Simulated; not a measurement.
H5NOSn, SMILES `[NH2][SnH2][OH]`. Total charge 0; spin multiplicity 1. Sn takes the def2 core potential.

```xyz
8

N     0.651    0.904    1.047
Sn    0.105   -0.465   -0.319
O    -1.856   -0.521   -0.192
H     1.507    0.693    1.540
H     0.687    1.861    0.726
H     0.728   -1.966    0.189
H     0.460   -0.038   -1.942
H    -2.284   -0.470   -1.049
```

(1) What are the harmonic wavenumbers in cm⁻¹ at PBE0-D4/def2-TZVP (finite differences of forces, unscaled)? (Best estimate.)

(2) Is this a minimum?

(3) Give the ideal-gas thermochemistry at 298.15 K and 1 bar (rigid rotor, harmonic oscillator; point group C1, symmetry number 1).

(4) And at 400, 500, 600, 800 and 1000 K?

Answers

(1) The program gave: 55, 118, 207, 409, 444, 529, 613, 627, 654, 692, 852, 855, 1567, 1910, 1962, 3565, 3664, 3903.

(2) Yes, all 18 modes are real.

(3) Zero-point energy 135.3 kJ/mol; H(298) − E = 154.5 kJ/mol; entropy 334.0 J/(mol·K), of which translation 171.7, rotation 103.6, vibration 58.7; G(298) − E = 54.9 kJ/mol. Modes under 100 cm⁻¹ are hindered rotations or soft bends, so the harmonic entropy is rough.

(4) 
```json
{"T (K)": "400", "H − E (kJ/mol)": "164.9", "S (J/mol/K)": "363.9", "G − E (kJ/mol)": "19.4"}
{"T (K)": "500", "H − E (kJ/mol)": "176.3", "S (J/mol/K)": "389.4", "G − E (kJ/mol)": "-18.3"}
{"T (K)": "600", "H − E (kJ/mol)": "188.6", "S (J/mol/K)": "411.7", "G − E (kJ/mol)": "-58.4"}
{"T (K)": "800", "H − E (kJ/mol)": "215.1", "S (J/mol/K)": "449.7", "G − E (kJ/mol)": "-144.7"}
{"T (K)": "1000", "H − E (kJ/mol)": "243.5", "S (J/mol/K)": "481.3", "G − E (kJ/mol)": "-237.9"}
```

Wall-clock times of runs on this molecule (8 atoms): PBE0-D4/def2-TZVP relaxation, 40 s; PBE0-D4/def2-TZVP vibrational analysis, 93 s. They ran on 2 threads of Arm Neoverse V1. The hosts were shared, so the times are rough. The program was a development build.
